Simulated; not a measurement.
`C[Si](O)(O)Cl` + F• → `[CH2][Si](O)(O)Cl`• + H–F  (hydrogen abstraction from a C–H bond)

Program: an electronic-structure code. Geometries: PBE0-D4/def2-TZVP. ΔE: electronic, gas phase. CBS: MP2 limit from def2 TZ/QZ plus the TZ coupled-cluster correction, frozen cores. This one scheme is used for every species, atoms too. Functionals use def2-TZVPP. B3LYP here is the variant with VWN-RPA as its local correlation; programs differ in this. No spin–orbit coupling; open shells (•) take unrestricted orbitals. Spin–orbit coupling would lower the free atoms: a little for F. Each species was taken in one conformer, which may not be the lowest.

`C[Si](O)(O)Cl`:

```xyz
10

C    -0.830    0.402   -1.075
Si    0.317   -0.037    0.295
O    -0.384   -0.893    1.500
O     1.529   -0.913   -0.346
Cl    1.051    1.696    1.161
H    -1.645    1.032   -0.712
H    -1.258   -0.506   -1.506
H    -0.299    0.942   -1.861
H    -0.641   -0.416    2.290
H     2.163   -1.307    0.256
```

`[CH2][Si](O)(O)Cl`•:

```xyz
9

C    -0.850   -0.589    1.142
Si    0.058    0.184   -0.236
O    -0.514   -0.396   -1.642
O     1.668   -0.095   -0.195
Cl   -0.228    2.227   -0.130
H    -0.487   -1.486    1.634
H    -1.785   -0.192    1.521
H    -0.067   -0.133   -2.448
H     2.205    0.480    0.353
```

H–F:

Cartesian coordinates in Å:
```
F 0.367 -0.184 -0.207
H -0.367 0.184 0.207
```

Task: Is it downhill or uphill in electronic energy at CCSD(T)/CBS, and by how much? (Estimate.)

Result: the program gave: Downhill: ΔE = -134.8 kJ/mol.

Task: What do these levels give: PBE-D4, PBE0-D4, ωB97X-V, B2PLYP, PBE, B3LYP, MP2/def2-TZVPP, SCS-MP2/def2-TZVPP, CCSD/def2-TZVPP, CCSD(T)/def2-TZVPP, HF/def2-QZVPP, MP2/CBS(def2)? (Best estimate.)

Result: The calculation gave: PBE-D4 -141.2, PBE0-D4 -122.8, ωB97X-V -118.2, B2PLYP -126.9, PBE -142.5, B3LYP -128.5, MP2/def2-TZVPP -140.7, SCS-MP2/def2-TZVPP -126.9, CCSD/def2-TZVPP -119.9, CCSD(T)/def2-TZVPP -122.7, HF/def2-QZVPP -61.5, MP2/CBS(def2) -152.8 kJ/mol.

Largest T1 diagnostic among the species: 0.011.

In def2-TZVPP, CCSD(T) changes the Hartree–Fock value by −62.9 kJ/mol (the triples alone add −2.8 kJ/mol) and MP2 changes it by −80.9 kJ/mol. From PBE to PBE0 (25 % exact exchange), in def2-TZVPP and without D4, ΔE moves by +18.6 kJ/mol.

Wall times of runs on species here (2 to 10 atoms): CCSD(T)/def2-QZVPP single point, 0.75 s on 2 threads; PBE-D4/def2-TZVPP single point (3 runs), 0.2 to 4.5 s each on 2 to 4 threads; wB97X-V/def2-TZVPP single point (3 runs), 0.4 to 16 s each on 2 to 4 threads; MP2/def2-QZVPP single point (2 runs), 3.1 to 7 s each on 2 to 4 threads, plus one NVIDIA H100 GPU for one of the runs; PBE0-D4/def2-TZVP relaxation (3 runs), 0.76 to 20 s each on 2 to 4 threads, plus one NVIDIA H100 GPU for one of the runs; PBE0-D4/def2-TZVP vibrational analysis (2 runs), 1.2 to 60 s each on 2 to 4 threads. They ran on AMD EPYC 7R13 or AMD EPYC 9R45 (where recorded). Some hosts and some GPUs were shared, so the times are rough. The program was a development build.
